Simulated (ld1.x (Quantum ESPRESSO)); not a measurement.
**iron: TM pseudisation with PBE, scalar-relativistic reference atom.**

| Quantity | Value |
| --- | --- |
| Element | iron |
| Generator | ld1.x (Quantum ESPRESSO) 7.5 |
| Type | norm-conserving Troullier–Martins (Kleinman–Bylander form) |
| Functional | PBE |
| Relativity | scalar-relativistic |
| Frozen core | [Ar] |
| Valence charge | 8 |
| Reference configuration | 3d6 4s2 4p0 |
| Partial waves | 4s (bound): rc 2.20 bohr; 4p (bound, empty): rc 2.15 bohr; 3d (bound): rc 1.60 bohr |
| Local potential | the d channel |
| Core correction | none |

Results:

* Cutoffs needed: 100 Ry and 160 Ry (the cutoffs (Ry, on a coarse ladder) from which the occupation-weighted sum of valence levels, in a spherical-Bessel basis at the reference potential, stays within 10 and 1 mRy of its value at 400 Ry)
* Ghost test: ghost states, extra bound levels that the all-electron valence spectrum of the same l lacks: s at -191.7 eV, p at -60.1 eV; a true bound ghost makes a file unfit for plane-wave use (spherical-Bessel basis up to 400 Ry, 20 bohr box)
* Largest excitation error: -254 meV (all-electron minus pseudo) for 3d4 4s0 4p0, out of 7 test configurations

Generation and tests took about 2.2 s on one core of a shared server CPU.
